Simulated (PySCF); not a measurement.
**Spin-rotation constants: `C[C](C)(C)[GaH][Cl]`, C$_{4}$H$_{10}$ClGa**

Molfile (atoms numbered from 1):
```
C4H10ClGa
     RDKit          3D

 16 15  0  0  0  0  0  0  0  0999 V2000
    0.2218    1.4873   -0.1190 C   0  0  0  0  0  0  0  0  0  0  0  0
   -0.0684   -0.0137   -0.0536 C   0  0  0  0  0  0  0  0  0  0  0  0
   -0.6176   -0.3723    1.3292 C   0  0  0  0  0  0  0  0  0  0  0  0
   -1.0552   -0.4194   -1.1455 C   0  0  0  0  0  0  0  0  0  0  0  0
    1.6548   -0.9726   -0.2848 Ga  0  0  0  0  0  3  0  0  0  0  0  0
    3.1528   -0.3491    1.1587 Cl  0  0  0  0  0  0  0  0  0  0  0  0
   -0.7069    2.0618    0.0575 H   0  0  0  0  0  0  0  0  0  0  0  0
    0.6100    1.7964   -1.1039 H   0  0  0  0  0  0  0  0  0  0  0  0
    0.9539    1.7956    0.6436 H   0  0  0  0  0  0  0  0  0  0  0  0
    0.0912   -0.1145    2.1319 H   0  0  0  0  0  0  0  0  0  0  0  0
   -1.5534    0.1858    1.5211 H   0  0  0  0  0  0  0  0  0  0  0  0
   -0.8583   -1.4447    1.4200 H   0  0  0  0  0  0  0  0  0  0  0  0
   -0.6827   -0.1767   -2.1540 H   0  0  0  0  0  0  0  0  0  0  0  0
   -2.0146    0.1152   -1.0154 H   0  0  0  0  0  0  0  0  0  0  0  0
   -1.2789   -1.4984   -1.1250 H   0  0  0  0  0  0  0  0  0  0  0  0
    2.1422   -2.0726   -1.2860 H   0  0  0  0  0  0  0  0  0  0  0  0
  1  2  1  0
  2  3  1  0
  2  4  1  0
  2  5  1  0
  5  6  1  0
  1  7  1  0
  1  8  1  0
  1  9  1  0
  3 10  1  0
  3 11  1  0
  3 12  1  0
  4 13  1  0
  4 14  1  0
  4 15  1  0
  5 16  1  0
M  END
```

Computed with PySCF, GIAO B97-2/pcSseg-1 magnetisability, rotational g tensor and spin-rotation constants, non-relativistic, gas phase. Geometry: PBE0-D3(BJ)/def2-SVP.

The calculation is non-relativistic, which matters for the atoms heavier than Zn.

Task: Give the nuclear spin-rotation constants along the inertial axes (H = +C I·J) beside the isotropic shieldings.

Result: Rotational constants 3.0647, 1.2556, 1.1063 GHz. A star marks the isotopologue with that one atom substituted, in its own axes.
```tsv
atom	isotope	Caa (kHz)	Cbb (kHz)	Ccc (kHz)	mean (kHz)	σ (ppm)
Ga5	69Ga	6.293	2.547	2.256	3.699	1245.8
Cl6	35Cl	0.692	0.290	0.051	0.344	863.3
H7	1H	-0.053	-0.087	-0.123	-0.088	30.6
H8	1H	-0.344	-0.095	-0.007	-0.149	30.3
H9	1H	-0.105	-0.053	-0.115	-0.091	29.6
H10	1H	-0.106	-0.056	-0.115	-0.092	29.7
H11	1H	-0.052	-0.089	-0.122	-0.088	30.5
H12	1H	-0.341	-0.079	-0.023	-0.147	30.3
H13	1H	-0.315	-0.094	-0.012	-0.140	30.0
H14	1H	-0.001	-0.098	-0.129	-0.076	30.4
H15	1H	-0.314	-0.075	-0.028	-0.139	30.0
H16	1H	-0.195	0.035	-0.080	-0.080	25.4
C1	13C*	0.522	0.203	0.166	0.297	156.0
C2	13C*	0.478	0.229	0.180	0.296	152.0
```
For the geometry as given, no vibrational averaging.

Task: How do the rotational constants and the g tensor change when H7, H8, H9, H10, H11, H12, H13, H14, H15, H16 are replaced by deuterium?

Result: Constants 2.4658, 1.0987, 0.9738 GHz; g -0.0115, -0.0068, -0.0043, against -0.0142, -0.0075, -0.0047 before.

Run time: the PySCF run behind this (16 atoms in its input) took 38 s on one thread of Intel Xeon Platinum 8488C, with a peak memory of 0.88 GiB. The host was shared, so the time is rough.
